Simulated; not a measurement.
`[CH3][AlH][Te][SiH3]` + `CBN` → `CB[NH][AlH][CH3]` + `[SiH3][TeH]`  (ligand exchange at the Al–Te bond)

Program: an electronic-structure code. Geometries: PBE0-D4/def2-TZVP. ΔE: electronic, gas phase. CBS: MP2 limit from def2 TZ/QZ plus the TZ coupled-cluster correction, frozen cores. DFT in def2-TZVPP. B3LYP here is the variant with VWN-RPA as its local correlation; programs differ in this. Elements past krypton have def2 core potentials. For Te outer-core shells are correlated without core-valence functions, which leaves a few kJ/mol of doubt a bond. Each species was taken in one conformer, which may not be the lowest.

```
             level  ΔE (kJ/mol)
            PBE-D4         59.4
          B3LYP-D4         48.3
           ωB97X-V         48.8
               PBE         57.2
SCS-MP2/def2-TZVPP         50.1
   CCSD/def2-TZVPP         47.1
    MP2/def2-QZVPP         58.7
     MP2/CBS(def2)         61.3
```

(1) What does CCSD(T)/CBS give? (Best estimate.)

Largest T1 diagnostic among the species: 0.011.

Answers

(1) The program gave: +53.9 kJ/mol. The listed levels differ from it by 5.5, -5.6, -5.1, 3.3, -3.8, -6.8, 4.8, 7.4 kJ/mol.

The D4 term adds +3.6 kJ/mol with B3LYP and +2.2 kJ/mol with PBE0; it sums over pairs of atoms, weighted by their polarisabilities, and B3LYP, whose exchange is more repulsive, gets the larger term. In def2-TZVPP, CCSD(T) changes the Hartree–Fock value by +3.3 kJ/mol (the triples alone add +2.0 kJ/mol) and MP2 changes it by +10.7 kJ/mol.

CCSD(T)/CBS has its own doubt, a few kJ/mol and more with outer-core shells, so smaller differences from it don't rank the levels.

Wall-clock times of runs on species here (6 to 14 atoms): PBE-D4/def2-TZVPP single point (4 runs), 1.8 to 3.3 s each; B3LYP-D4/def2-TZVPP single point (4 runs), 2.5 to 8 s each; MP2/def2-QZVPP single point (4 runs), 9 to 40 s each; CCSD(T)/def2-TZVPP single point (4 runs), 25 s to 4.3 min each. They ran on 2 to 4 threads of Arm Neoverse V1 or Arm Neoverse V2 (where recorded). Some hosts were shared with other jobs. The program was a development build.
